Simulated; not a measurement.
A set of 12 reactions (hydrogenolysis), with CCSD(T)/CBS values in kJ/mol:

| reaction | ΔE |
| --- | --- |
| `C[O][Ge]([OH])([F])[Cl]` + H₂ → `C[O][GeH]([F])[Cl]` + H₂O | 22.4 |
| `[ZnH][CH2]C1CO1` + H₂ → `[ZnH2]` + `CC1CO1` | -24.5 |
| `CC(C)[Si]Cl` + H₂ → `CC[Si]Cl` + CH₄ | -69.2 |
| `CC(C)(C)CO` + H₂ → `CC(C)CO` + CH₄ | -57.5 |
| `O=C([SiH3])O[SiH3]` + H₂ → `O=CO[SiH3]` + SiH₄ | -34.9 |
| `N[CH]([SiH3])[ZnH]` + H₂ → `N[CH2][ZnH]` + SiH₄ | -25.7 |
| `B[Si](O)([SiH3])Cl` + H₂ → `B[SiH](O)[SiH3]` + HCl | 78.7 |
| `B[CH](Cl)[GeH3]` + H₂ → `B[CH2][GeH3]` + HCl | -94.8 |
| `C[O][Ga]([Br])[O][SiH3]` + H₂ → `[SiH3][O][GaH][Br]` + CH₃OH | 27.3 |
| `O[Si@H](F)C[Si@H](O)F` + H₂ → `O[SiH2]C[SiH](O)F` + H–F | 139.0 |
| `COCS[SiH3]` + H₂ → `COC` + `[SiH3]S` | -52.5 |
| `O[Si](O)(Cl)N[SiH2]Cl` + H₂ → `O[SiH](O)N[SiH2]Cl` + HCl | 90.9 |

Isolated molecules relaxed with PBE0-D4/def2-TZVP; ΔE leaves out vibrations. CCSD(T)/CBS is the MP2 limit (def2-TZVPP, def2-QZVPP) plus CCSD(T) − MP2 in def2-TZVPP, frozen cores. This one scheme is used for every species. Functionals use def2-TZVPP. B3LYP here is the variant with VWN-RPA as its local correlation; programs differ in this. For Br, Ga, Ge outer-core shells are correlated without core-valence functions, which leaves a few kJ/mol of doubt a bond. Scalar relativity is left out up to krypton. Each species was taken in one conformer, which may not be the lowest. Close contacts that the SMILES don't draw, and that count in the energies: Cl···B 2.33 Å in `B[Si](O)([SiH3])Cl`.

Question: Give the mean, mean absolute and largest difference (level minus CCSD(T)/CBS, kJ/mol) for: r2SCAN-D4, PBE0-D4, ωB97M-V, PBE, PBE0, B3LYP, HF/def2-TZVPP, CCSD/def2-TZVPP, CCSD(T)/def2-TZVPP, MP2/def2-QZVPP, SCS-MP2/def2-QZVPP, HF/CBS(def2), MP2/CBS(def2), CCSD/CBS(def2). (Best estimate.)

Answer: the program gave:
| level | mean | mean absolute | largest |
| --- | --- | --- | --- |
| r2SCAN-D4 | 3.3 | 4.9 | 12.5 |
| PBE0-D4 | -2.5 | 3.9 | -9.9 |
| ωB97M-V | -0.7 | 3.2 | -7.5 |
| PBE | -4.3 | 6.3 | -12.4 |
| PBE0 | -8.3 | 8.5 | -15.6 |
| B3LYP | -12.1 | 12.3 | -22.0 |
| HF/def2-TZVPP | -25.2 | 25.4 | -43.6 |
| CCSD/def2-TZVPP | -7.4 | 7.7 | -15.0 |
| CCSD(T)/def2-TZVPP | -1.8 | 3.2 | -5.2 |
| MP2/def2-QZVPP | 6.0 | 6.0 | 11.6 |
| SCS-MP2/def2-QZVPP | -0.1 | 2.3 | 4.6 |
| HF/CBS(def2) | -25.2 | 25.7 | -44.0 |
| MP2/CBS(def2) | 6.7 | 6.7 | 14.0 |
| CCSD/CBS(def2) | -5.6 | 5.6 | -9.7 |

The largest T1 diagnostic in the set is 0.016, for `[ZnH2]` (customary mark 0.02).

CCSD(T)/CBS is a level of theory with its own doubt, and the functionals carry their triple-zeta basis error, so these figures describe this set and don't rank the functionals.

Wall-clock times of runs on species here (2 to 18 atoms): CCSD(T)/def2-QZVPP single point (7 runs), 0.15 to 87 s each on 2 threads; r2SCAN-D4/def2-TZVPP single point (33 runs), 0.2 to 9.5 s each on 2 to 4 threads, plus one NVIDIA H100 GPU for 7 of the runs; B97M-V/def2-TZVPP single point (21 runs), 0.15 to 17 s each on 2 to 4 threads, plus one NVIDIA H100 GPU for 2 of the runs; CCSD(T)/def2-TZVPP single point (29 runs), 0.1 s to 8.5 min each on 2 to 4 threads, plus one NVIDIA H100 GPU for 7 of the runs; MP2/def2-QZVPP single point (22 runs), 3.7 to 37 s each on 2 to 4 threads, plus one NVIDIA H100 GPU for 7 of the runs; PBE0-D4/def2-TZVP vibrational analysis (19 runs), 0.15 s to 3.3 min each on 2 to 4 threads. They ran on various AMD EPYC, Arm Neoverse and Intel Xeon processors (where recorded). Some hosts and some GPUs were shared with other jobs. The program was a development build.
